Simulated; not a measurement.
Reactions of CH₄AlNO, SMILES `N=[C](O)[AlH2]`.

Program: an electronic-structure code. Geometries: PBE0-D4/def2-TZVP. ΔE: electronic, gas phase. CCSD(T)/CBS is the MP2 limit (def2-TZVPP, def2-QZVPP) plus CCSD(T) − MP2 in def2-TZVPP, frozen cores. This one scheme is used for every species. Functionals use def2-TZVPP. For Br outer-core shells are correlated without core-valence functions, which leaves a few kJ/mol of doubt a bond. Scalar relativity is left out up to krypton. One conformer a species, not always the lowest. Close contacts that the SMILES don't draw, and that count in the energies: S···Al 2.50 Å in `C[Si](O)([AlH2])S`; Al···Cl 2.61 Å in `CB(Cl)[C](=N)[AlH2]`.

```tsv
reaction	MP2/CBS(def2) (kJ/mol)	r2SCAN-D4 (kJ/mol)	HF/CBS(def2) (kJ/mol)	CCSD(T)/CBS(def2) (kJ/mol)
`N=[C](O)[AlH2]` + HBr → `N=C(O)Br` + `[AlH3]`	75	70	76	79
`N=[C](O)[AlH2]` + `C[Si](O)(F)F` → `C[Si](F)(F)[O][AlH2]` + `N=CO`	-172	-171	-194	-170
`N=[C](O)[AlH2]` + `C=C=C=N` → `C=C=C=[N][AlH2]` + `N=CO`	-128	-127	-137	-118
`N=[C](O)[AlH2]` + `CC(=S)[SiH2]O` → `[CH3][AlH][C](=N)O` + `O[SiH2]C=S`	-21	-20	-19	-23
`N=[C](O)[AlH2]` + `CB(F)[SiH2]O` → `CB(F)[SiH2][AlH2]` + `N=C(O)O`	104	71	93	94
`N=[C](O)[AlH2]` + NH₃ → `N=C(N)O` + `[AlH3]`	24	11	-3	25
`N=[C](O)[AlH2]` + `C[Si](O)([AlH2])S` → `C[Si](O)([AlH2])[AlH2]` + `N=C(O)S`	145	131	118	135
`N=[C](O)[AlH2]` + `C[SiH](O)F` → `C[SiH](F)[O][AlH2]` + `N=CO`	-173	-172	-194	-170
`N=[C](O)[AlH2]` + `OC=S` → `[AlH2][O]C=S` + `N=CO`	-146	-142	-164	-143
`N=[C](O)[AlH2]` + `CBCl` → `CB(Cl)[C](=N)[AlH2]` + H₂O	-20	-5	16	-18
```

Largest T1 diagnostic: 0.018, for `[AlH2][O]C=S`.

Wall times of runs on species here (2 to 13 atoms): PBE0-D4/def2-TZVPP single point (27 runs), 0.2 to 4.8 s each on 2 to 4 threads; CCSD(T)/def2-QZVPP single point (6 runs), 1.4 s to 9.2 min each on 2 threads; PBE0-D4/def2-TZVP relaxation (27 runs), 0.8 s to 2.8 min each on 2 to 4 threads; PBE0-D4/def2-TZVP vibrational analysis (20 runs), 0.8 s to 3.7 min each on 2 to 4 threads. They ran on various AMD EPYC, Arm Neoverse and Intel Xeon processors (where recorded). Some hosts were shared, and the program was a development build.
